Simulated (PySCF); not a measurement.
From one molecule to another.

First species: CH4BBrS.
SMILES: `CSBBr`

Second species: CH9BrSi4.
Cartesian coordinates in Å at the PBE0-D3(BJ)/def2-SVP level; atoms count from 1:
```xyz
15
CH9BrSi4 angstrom
C      2.0346   -0.9836   -0.0797
Si     1.0049    0.5678   -0.3668
Si    -0.9666    0.1693   -1.6235
Si    -2.0415   -0.1951    0.4402
Br    -1.5016   -2.3107    1.0216
Si    -0.3901    1.1337    1.4685
H      2.5138   -1.3046   -1.0172
H      1.3967   -1.8012    0.2859
H      2.8215   -0.7919    0.6656
H      1.8496    1.6942   -0.8755
H     -1.4554    1.4454   -2.2398
H     -1.0102   -0.9322   -2.6328
H     -3.5096   -0.0362    0.6610
H      0.0122    0.7648    2.8599
H     -0.7651    2.5837    1.4119
```

Levels: B3LYP/def2-SVPD for dipole moment, HOMO energy, LUMO energy, HOMO–LUMO gap, static isotropic polarisability and electronic spatial extent ⟨r²⟩ about the centre of nuclear charge; TDDFT B3LYP/def2-SVPD for lowest singlet excitation; TDA B3LYP/def2-SVPD for lowest triplet excitation (Tamm–Dancoff); ΔSCF B3LYP/def2-SVPD for vertical ionisation energy; PBE0-D3(BJ)/def2-SVP for rotational constant A and rotational constant C. Geometries: PBE0-D3(BJ)/def2-SVP. All species are isolated and taken at one optimised geometry, non-relativistic unless stated. Electronic properties by PySCF.

Dipoles, sizes and rotational constants follow the conformer. The torsions of the flexible species, by atom-mapped SMILES:
- `[CH3:1][S:2][BH:3][Br:4]`: C1–S2–B3–Br4 0°

**Question.** Which has the higher rotational constant C?

**Answer.** The first: 1.427 GHz against 0.662 GHz, a difference of 0.765 GHz.

**Question.** Which of the two has the higher ⟨r²⟩, and by how much?

**Answer.** The second: 1970 bohr² against 755 bohr², a difference of 1215 bohr².

**Question.** Which has the higher static isotropic polarisability?

**Answer.** The second: 152.7 au against 70.8 au, a difference of 81.9 au.

**Question.** Which has the higher LUMO energy?

**Answer.** The first: -1.49 eV against -1.54 eV, a difference of 0.05 eV.

**Question.** Which has the higher T1 energy?

**Answer.** The first: 4.29 eV against 4.09 eV, a difference of 0.20 eV.

**Question.** Which has the higher rotational constant A?

**Answer.** The first: 8.892 GHz against 1.300 GHz, a difference of 7.592 GHz.

**Question.** Which has the higher HOMO energy?

**Answer.** The second: -6.97 eV against -7.58 eV, a difference of 0.61 eV.

**Question.** Which of the two has the higher vertical ionisation energy, and by how much?

**Answer.** The first: 9.82 eV against 8.72 eV, a difference of 1.10 eV.

On the first: The polarisability is 10.49 Å³ as a volume (1 au = 0.148185 Å³), or 1.07 au for each of the 66 electrons. Relativistic effects, spin–orbit coupling among them, are left out although an element past zinc is present.

On the second: The principal polarisabilities are 145.7, 151.2 and 161.3 au; their mean is the isotropic value. A dipole of 1.28 D is allowed in Cs, and pure rotational transitions are dipole-allowed. Relativistic effects, spin–orbit coupling among them, are left out although an element past zinc is present.

Wall times with 8 to 15 atoms in the input: PBE0-D3(BJ)/def2-SVP geometry optimisation (2 runs), 17 s to 3.1 min each; TDDFT B3LYP/def2-SVPD (2 runs), 53 s to 4.9 min each. They ran on one thread (processor not recorded). Each time covers all that its run computed.
